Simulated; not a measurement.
## Nudged elastic band run: CH4B2O

input.yaml

```yaml
crystal:
  periodic: [false, false, false]
  atoms:
    - { symbol: B, position_ang: [-0.358199, 1.533749, 0.076271] }
    - { symbol: C, position_ang: [0.571746, 0.663246, -0.520283] }
    - { symbol: O, position_ang: [0.700735, -0.708217, -0.438348] }
    - { symbol: B, position_ang: [-0.150443, -1.450244, 0.301152] }
    - { symbol: H, position_ang: [-1.077143, 2.367797, 0.516895] }
    - { symbol: H, position_ang: [1.336052, 1.12452, -1.16485] }
    - { symbol: H, position_ang: [0.027069, -2.64167, 0.323597] }
    - { symbol: H, position_ang: [-1.049816, -0.889182, 0.905567] }
basis:
  gaussian: { orbitals: def2-SVP }
hamiltonian:
  xc: r2scan
neb:
  order_check: false
  images: 5
  f_tol: 0.03
  max_iterations: 60
  final_atoms:
    - { symbol: B, position_ang: [-0.36009539, 1.53358742, 0.0736679] }
    - { symbol: C, position_ang: [0.57284721, 0.66358, -0.51961607] }
    - { symbol: O, position_ang: [0.70506121, -0.70735733, -0.43272778] }
    - { symbol: B, position_ang: [-0.14953971, -1.45004465, 0.30225674] }
    - { symbol: H, position_ang: [-1.08071657, 2.36689527, 0.51285113] }
    - { symbol: H, position_ang: [1.33647939, 1.12446082, -1.1650109] }
    - { symbol: H, position_ang: [-1.05773008, -0.89058952, 0.89527111] }
    - { symbol: H, position_ang: [0.03369493, -2.640533, 0.33330887] }
  initial_path:
    images:
      - { positions_ang: [[-0.358199, 1.533749, 0.076271], [0.571746, 0.663246, -0.520283], [0.700735, -0.708217, -0.438348], [-0.150443, -1.450244, 0.301152], [-1.077143, 2.367797, 0.516895], [1.336052, 1.12452, -1.16485], [0.027069, -2.64167, 0.323597], [-1.049816, -0.889182, 0.905567]] }
      - { positions_ang: [[-0.29925178, 1.56518022, 0.1345246], [0.53640747, 0.66616948, -0.52194293], [0.63746841, -0.70695935, -0.47378488], [-0.17573112, -1.46752797, 0.27132619], [-0.93185479, 2.41691319, 0.61426536], [1.26034847, 1.10875524, -1.2146524], [0.09926159, -2.35309474, 0.63264628], [-1.12664725, -1.22943705, 0.55761876]] }
      - { positions_ang: [[-0.24030457, 1.59661143, 0.1927782], [0.50106894, 0.66909295, -0.52360285], [0.57420183, -0.70570171, -0.50922176], [-0.20101925, -1.48481194, 0.24150039], [-0.78656659, 2.46602938, 0.71163572], [1.18464495, 1.09299047, -1.26445479], [0.17145419, -2.06451948, 0.94169557], [-1.20347851, -1.56969211, 0.20967052]] }
      - { positions_ang: [[-0.18135735, 1.62804265, 0.2510318], [0.46573042, 0.67201643, -0.52526278], [0.51093524, -0.70444406, -0.54465864], [-0.22630737, -1.50209591, 0.21167458], [-0.64127838, 2.51514557, 0.80900609], [1.10894142, 1.07722571, -1.31425719], [0.24364678, -1.77594423, 1.25074485], [-1.28030976, -1.90994716, -0.13827771]] }
      - { positions_ang: [[-0.2409367, 1.59655757, 0.1919105], [0.50143601, 0.66920428, -0.52338054], [0.5756439, -0.70541515, -0.50734835], [-0.20071815, -1.48474549, 0.24186864], [-0.78775778, 2.4657288, 0.71028777], [1.18478741, 1.09297075, -1.26450843], [-0.19014551, -1.48082599, 1.1322536], [-0.84230819, -2.15347577, 0.01891781]] }
      - { positions_ang: [[-0.30051604, 1.56507249, 0.1327892], [0.53714161, 0.66639214, -0.52149831], [0.64035256, -0.70638624, -0.47003807], [-0.17512893, -1.46739507, 0.27206269], [-0.93423717, 2.41631204, 0.61156945], [1.2606334, 1.10871578, -1.21475966], [-0.62393779, -1.18570776, 1.01376236], [-0.40430663, -2.39700439, 0.17611334]] }
      - { positions_ang: [[-0.36009539, 1.53358742, 0.0736679], [0.57284721, 0.66358, -0.51961607], [0.70506121, -0.70735733, -0.43272778], [-0.14953971, -1.45004465, 0.30225674], [-1.08071657, 2.36689527, 0.51285113], [1.33647939, 1.12446082, -1.1650109], [-1.05773008, -0.89058952, 0.89527111], [0.03369493, -2.640533, 0.33330887]] }
```

Run as:

```bash
$ dft run input.yaml --threads 1 --pin off --max-ram 2048MiB --backend cpu --events-out ev --progress --plain --runs-dir out
```

Output, in part (warnings, iteration lines, the closing report on the highest movable image, with atoms numbered from 0):

```
NEB end point (image 0): max|allowed force component| = 9.277e-3 eV/Å (the criterion of neb.relax_end_points is 1.000e-2)
NEB end point (image 6): max|allowed force component| = 6.006e-3 eV/Å (the criterion of neb.relax_end_points is 1.000e-2)
NEB iter   1: max|band force component| = 1.683e1 eV/Å  barrier→ = 4.2171 eV  barrier← = 4.2170 eV  Δτ_max = 0.1977 Å  (186 SCF iters)
NEB iter   2: max|band force component| = 3.423e0 eV/Å  barrier→ = 0.8125 eV  barrier← = 0.8125 eV  Δτ_max = 0.1953 Å  (162 SCF iters)
NEB iter   3: max|band force component| = 1.683e0 eV/Å  barrier→ = 0.6161 eV  barrier← = 0.6161 eV  Δτ_max = 0.2000 Å  (159 SCF iters)
NEB iter   4: max|band force component| = 1.395e0 eV/Å  barrier→ = 0.6113 eV  barrier← = 0.6113 eV  Δτ_max = 0.1055 Å  (154 SCF iters)
NEB iter   5: max|band force component| = 3.811e-1 eV/Å  barrier→ = 0.6076 eV  barrier← = 0.6076 eV  CI = image 3  Δτ_max = 0.0478 Å  (144 SCF iters)
NEB iter   6: max|band force component| = 2.425e-1 eV/Å  barrier→ = 0.6005 eV  barrier← = 0.6005 eV  CI = image 3  Δτ_max = 0.0574 Å  (145 SCF iters)
NEB iter   7: max|band force component| = 1.753e-1 eV/Å  barrier→ = 0.5904 eV  barrier← = 0.5904 eV  CI = image 3  Δτ_max = 0.0529 Å  (147 SCF iters)
NEB iter   8: max|band force component| = 1.034e-1 eV/Å  barrier→ = 0.5836 eV  barrier← = 0.5835 eV  CI = image 3  Δτ_max = 0.0353 Å  (147 SCF iters)
NEB iter   9: max|band force component| = 6.543e-2 eV/Å  barrier→ = 0.5795 eV  barrier← = 0.5795 eV  CI = image 3  Δτ_max = 0.0298 Å  (149 SCF iters)
NEB iter  10: max|band force component| = 5.774e-2 eV/Å  barrier→ = 0.5771 eV  barrier← = 0.5771 eV  CI = image 3  Δτ_max = 0.0342 Å  (149 SCF iters)
NEB iter  11: max|band force component| = 1.685e-1 eV/Å  barrier→ = 0.5757 eV  barrier← = 0.5757 eV  CI = image 3  Δτ_max = 0.0169 Å  (148 SCF iters)
NEB iter  12: max|band force component| = 8.102e-2 eV/Å  barrier→ = 0.5749 eV  barrier← = 0.5749 eV  CI = image 3  Δτ_max = 0.0225 Å  (151 SCF iters)
NEB iter  13: max|band force component| = 5.407e-2 eV/Å  barrier→ = 0.5738 eV  barrier← = 0.5738 eV  CI = image 3  Δτ_max = 0.0200 Å  (144 SCF iters)
NEB iter  14: max|band force component| = 2.718e-2 eV/Å  barrier→ = 0.5733 eV  barrier← = 0.5732 eV  CI = image 3  Δτ_max = 0.0156 Å  (137 SCF iters)
NEB iter  15: max|band force component| = 2.630e-2 eV/Å  barrier→ = 0.5729 eV  barrier← = 0.5729 eV  CI = image 3  Δτ_max = 0.0125 Å  (29 SCF iters)
NEB iter  16: max|band force component| = 2.604e-2 eV/Å  barrier→ = 0.5726 eV  barrier← = 0.5726 eV  CI = image 3  Δτ_max = 0.0000 Å  (168 SCF iters)
Total energy: -4492.92408103 eV, -165.1119145646 hartree
Atom 0 at    -0.156143     1.846050     0.195215 Å, force     0.001920    -0.001931     0.003887 eV/Å
Atom 1 at     0.431040     0.760552    -0.483480 Å, force    -0.011064    -0.004344    -0.015084 eV/Å
Atom 2 at     0.304406    -0.572756    -0.354432 Å, force    -0.013622     0.003954     0.012493 eV/Å
Atom 3 at    -0.227663    -1.649800     0.245655 Å, force     0.012400     0.001611    -0.000955 eV/Å
Atom 4 at    -0.584720     2.832952     0.693199 Å, force     0.003596     0.002351    -0.001063 eV/Å
Atom 5 at     1.129490     1.056313    -1.285451 Å, force     0.005658     0.000386     0.003989 eV/Å
Atom 6 at     0.353121    -2.142989     1.191988 Å, force    -0.000777    -0.002860     0.000866 eV/Å
Atom 7 at    -1.249530    -2.130322    -0.202693 Å, force     0.001890     0.000834    -0.004133 eV/Å
Dipole moment:     0.014359     0.258345    -0.015255 e Å
```

The forces met the threshold. The band force fell under the threshold earlier too, but the program's further tests of the path sent the band on. A vibrational analysis at the climbing image gives one clearly imaginary mode, 420i cm⁻¹: a first-order saddle point.

Final band (atoms are numbered from 1 in the order of the input):

```json
{"image": "0", "path coordinate (Å)": "0.00", "energy (kcal/mol)": "0.0", "dihedral C2–O3–B4–H7 (°)": "-180"}
{"image": "1", "path coordinate (Å)": "0.89", "energy (kcal/mol)": "0.7", "dihedral C2–O3–B4–H7 (°)": "-174"}
{"image": "2", "path coordinate (Å)": "1.78", "energy (kcal/mol)": "3.1", "dihedral C2–O3–B4–H7 (°)": "-165"}
{"image": "3", "path coordinate (Å)": "2.67", "energy (kcal/mol)": "13.2", "dihedral C2–O3–B4–H7 (°)": "-91"}
{"image": "4", "path coordinate (Å)": "3.57", "energy (kcal/mol)": "3.1", "dihedral C2–O3–B4–H7 (°)": "-14"}
{"image": "5", "path coordinate (Å)": "4.47", "energy (kcal/mol)": "0.7", "dihedral C2–O3–B4–H7 (°)": "-6"}
{"image": "6", "path coordinate (Å)": "5.36", "energy (kcal/mol)": "0.0", "dihedral C2–O3–B4–H7 (°)": "0"}
```

The run took 3.9 min on 1 thread of Arm Neoverse V1 (shared host), peak memory 0.24 GiB.
